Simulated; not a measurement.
Reactions of C6H12 (`C=C(C)C(C)C`).

Gas-phase electronic energies from the program, PBE0-D4/def2-TZVP geometries. CBS: MP2 limit from def2 TZ/QZ plus the TZ coupled-cluster correction, frozen cores. This one scheme is used for every species, atoms too. Double bonds are as drawn, so ΔE can hold a change between cis and trans. DFT in def2-TZVPP. Open shells (•) are unrestricted, without spin–orbit coupling. Spin–orbit coupling would lower the free atoms: a little for C. Each species was taken in one conformer, which may not be the lowest.

```tsv
reaction	HF/CBS(def2) (eV)	ωB97M-V (eV)	CCSD(T)/CBS(def2) (eV)
`C=C(C)C(C)C` → `CC(C)=C(C)C`	0.21	0.08	0.12
`C=C(C)C(C)C` → `C=CC(C)C` + `[CH2]` (triplet)	3.05	4.65	4.63
`C=C(C)C(C)C` → 6 C• + 12 H•	57.58	75.94	75.73
`C=C(C)C(C)C` + H–F → `CC(C)F` + `C=CC`	-0.03	0.26	0.41
`C=C(C)C(C)C` → `C=C(C)CC` + `[CH2]` (triplet)	2.94	4.56	4.55
`C=C(C)C(C)C` + `O[Si](O)(O)O` → `CO[Si](O)(O)O` + `C=CC(C)C`	0.63	0.77	0.80
`C=C(C)C(C)C` + `C=C(O)S` → `C=C(O)SC` + `C=C(C)CC`	0.00	0.05	0.06
`C=C(C)C(C)C` → `C/C=C(/C)CC`	-0.03	0.00	0.01
`C=C(C)C(C)C` → `C/C=C/CCC`	-0.05	0.05	0.07
`C=C(C)C(C)C` → `CC/C=C\CC`	0.01	0.12	0.13
```

Largest T1 diagnostic: 0.012, for `C=C(O)S`.

Wall-clock times of runs on species here: PBE0-D4/def2-TZVP vibrational analysis (8 runs), 1.2 s to 4.1 min each. They ran on 2 to 4 threads of various AMD EPYC and Arm Neoverse processors (where recorded). Some shared hosts; development build.
